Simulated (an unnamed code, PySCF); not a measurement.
This PySCF input computes a CAM-B3LYP/def2-TZVPD energy for triplet BiF3 at a planar (D3h) geometry, an excited state (the ground state is a pyramidal closed-shell singlet):

```python
from pyscf import gto, scf, dft

mol = gto.M(
    atom='''
    Bi    0.00000000   -0.00000000    0.00000000
    F    -1.73297608   -1.14048650    0.05547693
    F    -0.05353946    1.99693961    0.56245796
    F     1.78651554   -0.85645311   -0.61793489
    ''',
    basis='def2-tzvpd',
    ecp='def2-tzvp',
    charge=0,
    spin=2,
    verbose=4,
)

mf = dft.UKS(mol, xc='camb3lyp').density_fit(auxbasis='def2-universal-jkfit')
mf.grids.level = 3
mf.conv_tol = 1e-9
mf.max_cycle = 100
mf.max_memory = 1500
mf.kernel()
if not mf.converged:
    mf = mf.newton()
    mf.kernel(mf.make_rdm1())
for _ in range(2):
    mo, _, stable, _ = mf.stability(return_status=True)
    if stable:
        break
    mf.kernel(mf.make_rdm1(mo, mf.mo_occ))
mf.analyze()
```

Write the same calculation for the unnamed code and say what it gives.


Unnamed-code input:
```yaml
crystal:
  periodic: [false, false, false]
  atoms:
    - {symbol: Bi, position_ang: [0.00000000, -0.00000000, 0.00000000]}
    - {symbol: F, position_ang: [-1.73297608, -1.14048650, 0.05547693]}
    - {symbol: F, position_ang: [-0.05353946, 1.99693961, 0.56245796]}
    - {symbol: F, position_ang: [1.78651554, -0.85645311, -0.61793489]}
basis:
  gaussian:
    orbitals: def2-TZVPD
hamiltonian:
  xc: {name: CAM-B3LYP}
magnetization: {spin_polarized: true, initial_magnetization: 2}
output: {forces: true}
```
It gives -514.16551 Eh, and PySCF -514.16554 Eh, a difference of 0.03 mEh, from the treatment of integrals and grids.
